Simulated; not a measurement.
Values are calculated unless marked as measured or tabulated.
La2+, 55 electrons, occupied as [Xe] 5d0.5 6d0.5 (fractional occupations, a model configuration). Code: a radial shooting solver on a logarithmic mesh with Libxc functionals. Model: Dirac Kohn-Sham, PBE, spin-unpolarised, spherical densities, finite nucleus; open shells fill j = l - 1/2 first; Fermi nuclear charge, rms radius 4.855 fm.

Normalised radial functions P(r) = r R(r) (large component), r in bohr:

r	5d5/2	6d5/2
0.001034	0.0000	0.0000
0.001214	0.0000	0.0000
0.001424	0.0000	0.0000
0.001658	0.0000	0.0000
0.001946	0.0000	0.0000
0.002283	0.0000	0.0000
0.00268	0.0000	0.0000
0.003145	0.0000	0.0000
0.00369	0.0000	0.0000
0.00433	0.0001	0.0000
0.005082	0.0001	0.0000
0.005916	0.0002	0.0001
0.006943	0.0003	0.0001
0.008147	0.0004	0.0002
0.009561	0.0007	0.0003
0.01122	0.0011	0.0005
0.01317	0.0017	0.0007
0.01545	0.0026	0.0011
0.01813	0.0039	0.0017
0.02111	0.0058	0.0025
0.02477	0.0088	0.0037
0.02907	0.0130	0.0055
0.03411	0.0191	0.0081
0.04003	0.0277	0.0117
0.04698	0.0394	0.0167
0.05513	0.0550	0.0232
0.06469	0.0748	0.0316
0.07531	0.0977	0.0413
0.08838	0.1254	0.0530
0.1037	0.1548	0.0654
0.1217	0.1822	0.0769
0.1428	0.2024	0.0854
0.1676	0.2083	0.0878
0.1967	0.1926	0.0810
0.2308	0.1491	0.0625
0.2687	0.0801	0.0332
0.3153	-0.0175	-0.0082
0.3701	-0.1284	-0.0551
0.4343	-0.2326	-0.0988
0.5096	-0.3057	-0.1288
0.598	-0.3241	-0.1350
0.7018	-0.2736	-0.1114
0.8236	-0.1544	-0.0582
0.9588	0.0087	0.0132
1.125	0.2076	0.0980
1.32	0.4037	0.1775
1.549	0.5661	0.2350
1.818	0.6696	0.2553
2.134	0.7004	0.2283
2.504	0.6607	0.1519
2.939	0.5672	0.0331
3.421	0.4498	-0.1049
4.015	0.3183	-0.2541
4.711	0.2002	-0.3811
5.529	0.1128	-0.4632
6.488	0.0550	-0.4694
7.613	0.0220	-0.3926
8.934	0.0071	-0.2742
10.48	0.0018	-0.1578
12.21	0.0004	-0.0757
14.32	0.0000	-0.0273
16.81	0.0000	-0.0074
19.73	0.0000	-0.0015

5d5/2 (empty): eigenvalue -16.465 eV, 2 radial nodes at r = 0.307, 0.952 bohr, <r> = 2.52 bohr, 90 % of the charge inside 3.79 bohr. 6d5/2 (empty): eigenvalue -6.863 eV, 3 radial nodes at r = 0.306, 0.934, 3.05 bohr, <r> = 6.35 bohr, 90 % of the charge inside 8.95 bohr.

Time and hardware: the calculation behind this took 0.21 s of wall time on one thread of Arm Neoverse N1. The host was shared, so the time is rough.
